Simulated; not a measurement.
C24H8MnN9⁺, that is MnN tetracyanoporphyrin with one electron fewer. The state is a doublet with charge 1. Geometry r2SCAN-D4/def2-SVP, that of the neutral singlet; atoms count from 1.

Cartesian coordinates in Å:
```
N -5.314 0.668 -2.755
C -4.285 0.540 -2.223
C -3.022 0.383 -1.572
C -2.670 1.322 -0.593
C -3.501 2.440 -0.231
C -2.826 3.120 0.739
C -1.595 2.405 0.951
N -1.501 1.311 0.126
C -0.620 2.802 1.875
C -0.882 3.966 2.661
N -1.094 4.917 3.302
C 0.600 2.142 2.069
C 1.606 2.590 2.997
C 2.638 1.704 2.899
C 2.243 0.731 1.914
N 1.000 1.010 1.402
C 3.049 -0.347 1.528
C 4.317 -0.496 2.170
N 5.352 -0.617 2.693
C 2.701 -1.281 0.544
C 3.561 -2.360 0.133
C 2.885 -3.040 -0.836
C 1.625 -2.364 -1.000
N 1.521 -1.283 -0.160
C 0.647 -2.766 -1.919
C 0.914 -3.922 -2.715
N 1.132 -4.865 -3.365
C -0.569 -2.100 -2.120
C -1.544 -2.506 -3.099
C -2.576 -1.621 -3.001
C -2.212 -0.689 -1.965
N -0.979 -0.982 -1.436
H -4.470 2.665 -0.676
H -3.117 4.027 1.267
H 1.520 3.473 3.628
H 3.587 1.699 3.433
H 4.553 -2.553 0.540
H 3.199 -3.916 -1.403
H -1.434 -3.357 -3.769
H -3.501 -1.583 -3.574
Mn -0.155 -0.208 0.254
N -0.784 -1.056 1.288
```

Single mean-field runs in def2-SVP are fitted with def2-universal-jkfit.

Q: Estimate the Mulliken populations of the heavy atoms from the PBE0/def2-SVP orbitals of the program.

A: 
```csv
atom,charge (e),spin (α − β),d electrons
N1,0.09,-0.04,–
C2,-0.16,0.03,–
C3,-0.06,-0.14,–
C4,0.18,0.21,–
C5,0.04,0.02,–
C6,0.04,0.02,–
C7,0.18,0.21,–
N8,-0.39,-0.07,–
C9,-0.06,-0.14,–
C10,-0.16,0.03,–
N11,0.09,-0.04,–
C12,0.18,0.21,–
C13,0.04,0.02,–
C14,0.04,0.02,–
C15,0.18,0.21,–
N16,-0.39,-0.07,–
C17,-0.06,-0.14,–
C18,-0.16,0.03,–
N19,0.09,-0.04,–
C20,0.18,0.21,–
C21,0.04,0.02,–
C22,0.04,0.02,–
C23,0.18,0.21,–
N24,-0.39,-0.07,–
C25,-0.06,-0.14,–
C26,-0.16,0.03,–
N27,0.09,-0.04,–
C28,0.18,0.21,–
C29,0.04,0.02,–
C30,0.04,0.02,–
C31,0.18,0.21,–
N32,-0.39,-0.07,–
Mn41,0.73,0.04,5.39
N42,-0.11,-0.03,–
```
Mulliken values depend strongly on the basis.

Q: Where does the spin sit?

A: Summed by element: N -0.45, C 1.43, H -0.01, Mn 0.04, of 1 unpaired in all. Largest on single atoms: C20 0.21, C15 0.21, C4 0.21.

Q: And the Mayer bond orders between heavy atoms (over 0.3, the first 40 of 41)?

A: N8–Mn41 0.55 (2.03 Å); N16–Mn41 0.55 (2.03 Å); N24–Mn41 0.55 (2.03 Å); N32–Mn41 0.55 (2.03 Å); Mn41–N42 2.92 (1.48 Å); N1–C2 2.94 (1.17 Å); C2–C3 1.12 (1.43 Å); C3–C4 1.28 (1.40 Å); C3–C31 1.28 (1.40 Å); C4–C5 1.13 (1.44 Å); C4–N8 1.23 (1.37 Å); C5–C6 1.58 (1.36 Å); C6–C7 1.13 (1.44 Å); C7–N8 1.23 (1.37 Å); C7–C9 1.28 (1.40 Å); C9–C10 1.12 (1.43 Å); C9–C12 1.28 (1.40 Å); C10–N11 2.94 (1.17 Å); C12–C13 1.13 (1.44 Å); C12–N16 1.23 (1.37 Å); C13–C14 1.58 (1.36 Å); C14–C15 1.13 (1.44 Å); C15–N16 1.23 (1.37 Å); C15–C17 1.28 (1.40 Å); C17–C18 1.12 (1.43 Å); C17–C20 1.28 (1.40 Å); C18–N19 2.94 (1.17 Å); C20–C21 1.13 (1.44 Å); C20–N24 1.23 (1.37 Å); C21–C22 1.58 (1.36 Å); C22–C23 1.13 (1.44 Å); C23–N24 1.23 (1.37 Å); C23–C25 1.28 (1.40 Å); C25–C26 1.12 (1.43 Å); C25–C28 1.28 (1.40 Å); C26–N27 2.94 (1.17 Å); C28–C29 1.13 (1.44 Å); C28–N32 1.23 (1.37 Å); C29–C30 1.58 (1.36 Å); C30–C31 1.13 (1.44 Å).
